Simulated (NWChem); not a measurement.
```json
[
 {"": "A", "SMILES": "C(/B(F)N)=C/F", "formula": "C2H4BF2N", "geometry optimised at": "B3LYP/6-31G* (spherical d)"},
 {"": "B", "SMILES": "OB1CN=CO1", "formula": "C2H4BNO2", "geometry optimised at": "PBE0/def2-SVP"},
 {"": "C", "SMILES": "N(/C)=C\\B(F)F", "formula": "C2H4BF2N", "geometry optimised at": "B3LYP/6-31G* (spherical d)"},
 {"": "D", "SMILES": "C=C(F)B(N)F", "formula": "C2H4BF2N", "geometry optimised at": "B3LYP/6-31G* (spherical d)"}
]
```

**Question.** Rank by dipole moment, lowest first, as NWChem gives it at BLYP/def2-SVP. Flexible species stand in one conformer each, which need not be the lowest.

**Answer.** A (1.38 D), B (2.05 D), C (2.34 D), D (3.48 D)
